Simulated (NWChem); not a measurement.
```tsv
	SMILES	formula	geometry optimised at
A	[OH][Ca][SH]	CaH2SO	PBE0/def2-SVP
B	O[Te]S	H2TeSO	PBE0/def2-SVP
C	O[Se]S	H2SeSO	PBE0/def2-SVP
D	N([SiH3])C	CH7NSi	PBE0/def2-SVP
```

**Question.** Rank by static isotropic polarisability, lowest first, as NWChem gives it at PBE/def2-SVPD; def2 core potentials past Kr. Flexible species stand in one conformer each, which need not be the lowest.

**Answer.** D (53.1 bohr³), C (58.8 bohr³), A (63.9 bohr³), B (71.7 bohr³)
